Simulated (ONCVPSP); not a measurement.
**platinum: ONCV pseudisation with PBE, scalar-relativistic reference atom.**

ONCVPSP 4.0.1 was run on this input:

```
# ATOM AND REFERENCE CONFIGURATION
# atsym  z   nc   nv     iexc    psfile
  Pt 78.00   10    4        4      upf
#
#   n    l    f
    1    0    2.00
    2    0    2.00
    2    1    6.00
    3    0    2.00
    3    1    6.00
    3    2   10.00
    4    0    2.00
    4    1    6.00
    4    2   10.00
    4    3   14.00
    5    0    2.00
    5    1    6.00
    5    2    9.00
    6    0    0.50
#
# PSEUDOPOTENTIAL AND OPTIMIZATION
# lmax
    2
#
#   l,   rc,      ep,       ncon, nbas, qcut
    0    1.40    0.00    3    7    8.50
    1    1.30    0.00    5   10    6.30
    2    1.55    0.00    4    7    5.70
#
# LOCAL POTENTIAL
# lloc, lpopt,  rc(5),   dvloc0
    4    3    1.05    0.00
#
# VANDERBILT-KLEINMAN-BYLANDER PROJECTORs
# l, nproj, debl
    0    2    3.30
    1    1    3.30
    2    2    2.00
#
# MODEL CORE CHARGE
# icmod, fcfact, rcfact
    3    4.50    1.70
#
# LOG DERIVATIVE ANALYSIS
# epsh1, epsh2, depsh
   -5.00    5.00    0.04
#
# OUTPUT GRID
# rlmax, drl
    6.00    0.01
#
# TEST CONFIGURATIONS
# ncnf
    4
# nvcnf
#   n    l    f
    4
    5    0    2.00
    5    1    6.00
    5    2    9.00
    6    0    1.00
#
    4
    5    0    2.00
    5    1    6.00
    5    2    9.00
    6    0    0.00
#
    4
    5    0    2.00
    5    1    6.00
    5    2    8.00
    6    0    0.00
#
    4
    5    0    1.00
    5    1    6.00
    5    2    9.00
    6    0    1.00
#
```

Command:

```bash
oncvpsp.x < Pt.dat > Pt.out
```

The program printed (shortened: citation, most of the input echo, consistency checks and plot data are left out):

```
ONCVPSP  (Optimized Norm-Conservinng Vanderbilt PSeudopotential)
scalar-relativistic version 4.0.1

#   n    l    f        energy (Ha)
    1    0    2.00    -2.8827352E+03
    2    0    2.00    -5.0652959E+02
    2    1    6.00    -4.3893300E+02
    3    0    2.00    -1.1909083E+02
    3    1    6.00    -9.9409688E+01
    3    2   10.00    -7.8088434E+01
    4    0    2.00    -2.5704772E+01
    4    1    6.00    -1.9251931E+01
    4    2   10.00    -1.1420541E+01
    4    3   14.00    -2.7199620E+00
    5    0    2.00    -3.8873414E+00
    5    1    6.00    -2.2052191E+00
    5    2    9.00    -3.7057968E-01
    6    0    0.50    -3.3670519E-01

Reference configufation results
  iterations    27
  all-electron total energy (Ha)   -1.84133798D+04

Begin loop to  construct optimized pseudo wave functions
and semi-local pseudopoentials for all angular momenta

Calculating optimized projector #   1

 for l=   0

    Fraction of norm inside rc  0.917421
    Optimizing pswf for qcut=   8.51 a_B^-1,  ecut=  36.24 Ha
    Residual kinetic energy error=  7.21D-06 Ha

    Energy error per electron        Cutoff
         Ha          eV             Ha
         0.01000     0.27211       22.03
         0.00100     0.02721       27.46
         0.00010     0.00272       31.60
         0.00001     0.00027       35.66

Calculating optimized projector #   2

 for l=   0

    Fraction of norm inside rc  0.048775
    Optimizing pswf for qcut=   8.51 a_B^-1,  ecut=  36.24 Ha
    Residual kinetic energy error=  3.89D-06 Ha

    Energy error per electron        Cutoff
         Ha          eV             Ha
         0.01000     0.27211       18.13
         0.00100     0.02721       25.33
         0.00010     0.00272       30.41
         0.00001     0.00027       34.60

Calculating optimized projector #   1

 for l=   1

    Fraction of norm inside rc  0.731867
    Optimizing pswf for qcut=   6.31 a_B^-1,  ecut=  19.89 Ha
    Residual kinetic energy error=  1.17D-02 Ha

    Energy error per electron        Cutoff
         Ha          eV             Ha
         0.01000     0.27211       21.30
         0.00100     0.02721      166.51
         0.00010     0.00272      200.55
         0.00001     0.00027      219.12

   Wellstate for l =  2  n =  7
     eigenvalue =   1.6294
     asymptotic potential =   2.1294
     half-point radius =  4.1769

Calculating optimized projector #   1

 for l=   2

    Fraction of norm inside rc  0.517862
    Optimizing pswf for qcut=   5.70 a_B^-1,  ecut=  16.25 Ha
    Residual kinetic energy error=  3.38D-03 Ha

    Energy error per electron        Cutoff
         Ha          eV             Ha
         0.01000     0.27211       14.22
         0.00100     0.02721       20.41
         0.00010     0.00272       58.23
         0.00001     0.00027       70.85

Calculating optimized projector #   2

 for l=   2

    Fraction of norm inside rc  0.075162
    Optimizing pswf for qcut=   5.70 a_B^-1,  ecut=  16.25 Ha
    Residual kinetic energy error=  2.43D-03 Ha

    Energy error per electron        Cutoff
         Ha          eV             Ha
         0.01000     0.27211       13.55
         0.00100     0.02721       17.76
         0.00010     0.00272       30.80
         0.00001     0.00027       61.35

Construct Vanderbilt / Kleinmman-Bylander projectors

B matrix Hermiticity error, ll=   0
   1   2    6.1794E-04

  Orthonormal projector coefficients  1.5071E+01  2.3037E+00

B matrix Hermiticity error, ll=   2
   1   2   -2.1703E-04

  Orthonormal projector coefficients  6.1912E+00  1.1467E+00

Model core correction analysis
  based on d2Exc/dn_idn_j

d2excae - all-electron derivatives

   -2.972587D-02   -2.544099D-02   -1.218898D-02   -1.657647D-03
   -2.544105D-02   -2.483342D-02   -1.526625D-02   -2.468923D-03
   -1.218905D-02   -1.526628D-02   -1.739505D-02   -1.151252D-02
   -1.657558D-03   -2.468556D-03   -1.151151D-02   -2.732652D-02

d2excps - pseudofunction derivatives with no core correction

   -4.569459D-02   -3.478727D-02   -1.501983D-02   -3.076520D-03
   -3.478846D-02   -3.047960D-02   -1.713183D-02   -3.279685D-03
   -1.502027D-02   -1.713196D-02   -1.809063D-02   -1.175429D-02
   -3.076658D-03   -3.279352D-03   -1.175327D-02   -2.749570D-02

rms 2nd derivative error    5.537194E-03

rmatch, rhocmatch    0.8213   17.0437

Teter function model core charge with specified parameters

d2excps - pseudofunction derivatives with core correction

   -2.304987D-02   -1.940127D-02   -9.796759D-03   -1.611194D-03
   -1.940129D-02   -1.884441D-02   -1.240079D-02   -2.457652D-03
   -9.796752D-03   -1.240076D-02   -1.542563D-02   -1.141115D-02
   -1.611108D-03   -2.457313D-03   -1.141015D-02   -2.715640D-02

rms 2nd derivative error    3.402156E-03

Pseudoatom total energy -121.374488

Diagnostic tests using Vanderbilt-Kleinman-Bylander pseudopotentials
  1 or more projectors used as specified by nproj input data

   l    rcore       rmatch      e in        delta e   norm test  slope test

   0   1.4070961   1.4498186  -3.8873414   0.0000219   1.0002770   1.0002773
   0   1.4070961   1.4498186  -0.3367052   0.0000106   1.0000778   1.0000619

   1   1.3018172   1.3413432  -2.2052191  -0.0000264   0.9999926   1.0000196

   2   1.5577201   1.6050159  -0.3705797   0.0000029   1.0000995   1.0001191
   2   1.5577201   1.6050159   1.6294203   0.0000136   1.0003901   1.0003901

 Testing for bound ghosts
   n   l    E NL Schr. Eq   E Basis Diag.   E Cutoff

   1   0       -3.887320       -3.887339     96.02
   2   0       -0.336695       -0.242185     96.02

   2   1       -2.205246       -2.205115    233.32

   3   2       -0.370577       -0.364982    106.19

 Testing for highly-localized positive-energy ghosts
       l    <radius>/rc     E Basis Diag.   E Cutoff

       0        0.523313        8.295025     96.02  WARNING - GHOST(+)

Test configuration 0

   n   l     f        eae           eps        diff
   1   0  2.0000-2882.73516644
   2   0  2.0000 -506.52958883
   2   1  6.0000 -438.93299966
   3   0  2.0000 -119.09082999
   3   1  6.0000  -99.40968750
   3   2 10.0000  -78.08843446
   4   0  2.0000  -25.70477215
   4   1  6.0000  -19.25193058
   4   2 10.0000  -11.42054127
   4   3 14.0000   -2.71996195
   5   0  2.0000   -3.88734137   -3.88731950    2.19D-05
   5   1  6.0000   -2.20521910   -2.20524551   -2.64D-05
   5   2  9.0000   -0.37057968   -0.37057683    2.85D-06
   6   0  0.5000   -0.33670519   -0.33669454    1.06D-05

    Total energies and differences
      AE_ref= -1.84133798D+04  AE_tst= -1.84133798D+04  dif=  0.00D+00
      PS_ref= -1.21374488D+02  PS_tst= -1.21374488D+02  dif= -1.14D-13
      PSP excitation error=  1.14D-13

Test configuration 1

   n   l     f        eae           eps        diff
   1   0  2.0000-2882.58977367
   2   0  2.0000 -506.38549181
   2   1  6.0000 -438.78887724
   3   0  2.0000 -118.94638657
   3   1  6.0000  -99.26524108
   3   2 10.0000  -77.94410828
   4   0  2.0000  -25.56009571
   4   1  6.0000  -19.10726267
   4   2 10.0000  -11.27592159
   4   3 14.0000   -2.57529182
   5   0  2.0000   -3.74179352   -3.74134265    4.51D-04
   5   1  6.0000   -2.05865417   -2.05858709    6.71D-05
   5   2  9.0000   -0.22568882   -0.22573446   -4.56D-05
   6   0  1.0000   -0.20797764   -0.20783821    1.39D-04

    Total energies and differences
      AE_ref= -1.84133798D+04  AE_tst= -1.84135155D+04  dif= -1.36D-01
      PS_ref= -1.21374488D+02  PS_tst= -1.21510254D+02  dif= -1.36D-01
      PSP excitation error=  1.62D-05

Test configuration 2

   n   l     f        eae           eps        diff
   1   0  2.0000-2882.89240984
   2   0  2.0000 -506.68531004
   2   1  6.0000 -439.08875233
   3   0  2.0000 -119.24688898
   3   1  6.0000  -99.56574982
   3   2 10.0000  -78.24436605
   4   0  2.0000  -25.86106209
   4   1  6.0000  -19.40820667
   4   2 10.0000  -11.57675623
   4   3 14.0000   -2.87621042
   5   0  2.0000   -4.04436786   -4.04490636   -5.39D-04
   5   1  6.0000   -2.36315234   -2.36334520   -1.93D-04
   5   2  9.0000   -0.52566799   -0.52566258    5.41D-06

    Total energies and differences
      AE_ref= -1.84133798D+04  AE_tst= -1.84131776D+04  dif=  2.02D-01
      PS_ref= -1.21374488D+02  PS_tst= -1.21172232D+02  dif=  2.02D-01
      PSP excitation error= -1.22D-04

Test configuration 3

   n   l     f        eae           eps        diff
   1   0  2.0000-2883.36447650
   2   0  2.0000 -507.15873813
   2   1  6.0000 -439.56215014
   3   0  2.0000 -119.71931376
   3   1  6.0000 -100.03816843
   3   2 10.0000  -78.71701409
   4   0  2.0000  -26.33295258
   4   1  6.0000  -19.88008133
   4   2 10.0000  -12.04865177
   4   3 14.0000   -3.34775115
   5   0  2.0000   -4.51160619   -4.51212904   -5.23D-04
   5   1  6.0000   -2.82397749   -2.82450908   -5.32D-04
   5   2  8.0000   -0.95099938   -0.95157670   -5.77D-04

    Total energies and differences
      AE_ref= -1.84133798D+04  AE_tst= -1.84124439D+04  dif=  9.36D-01
      PS_ref= -1.21374488D+02  PS_tst= -1.20438172D+02  dif=  9.36D-01
      PSP excitation error= -4.42D-04

Test configuration 4

   n   l     f        eae           eps        diff
   1   0  2.0000-2883.19888195
   2   0  2.0000 -506.96785272
   2   1  6.0000 -439.37227927
   3   0  2.0000 -119.52170366
   3   1  6.0000  -99.84065315
   3   2 10.0000  -78.51904761
   4   0  2.0000  -26.13518623
   4   1  6.0000  -19.68190243
   4   2 10.0000  -11.84863075
   4   3 14.0000   -3.14143408
   5   0  1.0000   -4.25383337   -4.26845490   -1.46D-02
   5   1  6.0000   -2.54708058   -2.55425672   -7.18D-03
   5   2  9.0000   -0.64657789   -0.64619985    3.78D-04
   6   0  1.0000   -0.51967112   -0.52051544   -8.44D-04

    Total energies and differences
      AE_ref= -1.84133798D+04  AE_tst= -1.84095285D+04  dif=  3.85D+00
      PS_ref= -1.21374488D+02  PS_tst= -1.17513225D+02  dif=  3.86D+00
      PSP excitation error= -1.00D-02
```

The run took about 4.2 s on one core of a shared server CPU.
